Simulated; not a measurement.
C3H9O3Pr⁺, that is Pr(OMe)3 with one electron fewer. Charge 1, multiplicity 4. Geometry r2SCAN-D4/def2-SVP, that of the neutral triplet; atoms count from 1.

```xyz
16

Pr   -0.822    0.985    0.217
O    -1.709   -0.733    1.034
C    -2.055   -1.973    1.548
H    -3.025   -2.331    1.145
H    -2.154   -1.952    2.653
H    -1.300   -2.749    1.307
O    -0.530    0.851   -1.856
C    -0.107    0.617   -3.156
H    -0.586    1.313   -3.875
H    -0.350   -0.411   -3.493
H     0.990    0.744   -3.266
O     1.047    1.262    1.121
C     2.357    1.124    1.558
H     2.410    0.914    2.646
H     2.949    2.044    1.377
H     2.884    0.296    1.042
```

In the def2 sets Pr takes a core potential; there is no spin–orbit coupling. With an open 4f shell the SCF may have ended on a state above the lowest. At PBE0-D4/def2-TZVP a doublet of charge 1 lies 0.57 eV below the quartet at the same geometry.

(1) Estimate the Mulliken populations from the PBE0/def2-TZVP orbitals of the program.

(2) Where does the spin sit?

(3) And the Mayer bond orders between heavy atoms (over 0.3)?

Results:

(1) 
| atom | charge (e) | spin (α − β) | d electrons |
| --- | --- | --- | --- |
| Pr1 | 1.50 | 1.97 | 11.04 |
| O2 | -0.45 | 0.27 | – |
| C3 | -0.21 | 0.00 | – |
| H4 | 0.17 | 0.04 | – |
| H5 | 0.17 | 0.04 | – |
| H6 | 0.15 | 0.00 | – |
| O7 | -0.45 | 0.27 | – |
| C8 | -0.21 | 0.00 | – |
| H9 | 0.16 | 0.00 | – |
| H10 | 0.17 | 0.03 | – |
| H11 | 0.17 | 0.04 | – |
| O12 | -0.45 | 0.27 | – |
| C13 | -0.21 | 0.00 | – |
| H14 | 0.17 | 0.04 | – |
| H15 | 0.17 | 0.03 | – |
| H16 | 0.15 | 0.00 | – |
Mulliken values depend strongly on the basis.

(2) Summed by element: Pr 1.97, O 0.81, C 0.01, H 0.21, of 3 unpaired in all. Largest on single atoms: Pr1 1.97, O2 0.27, O7 0.27.

(3) Pr1–O2 0.77 (2.10 Å); Pr1–O7 0.78 (2.10 Å); Pr1–O12 0.78 (2.09 Å); O2–C3 0.97 (1.39 Å); O7–C8 0.97 (1.39 Å); O12–C13 0.97 (1.39 Å).
